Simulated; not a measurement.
The program was given this input:
Input:
```yaml
crystal:
  periodic: [false, false, false]
  atoms:
    - {symbol: Sb, position_ang: [0.80022647, 0.43653749, 0.25183252]}
    - {symbol: Br, position_ang: [-0.95108613, 1.05498921, -1.39399681]}
    - {symbol: Br, position_ang: [-0.21495815, -1.69108670, 1.02704085]}
basis:
  gaussian:
    orbitals: STO-3G
hamiltonian:
  xc: {name: SVWN5}
total_charge: 2
magnetization: {spin_polarized: true, initial_magnetization: 1}
```

**Question.** What does this run give for the total energy, number of basis functions?

**Answer.** 
| Property | Result |
|---|---|
| total energy | -11331.3972 Eh |
| number of basis functions | 63 |
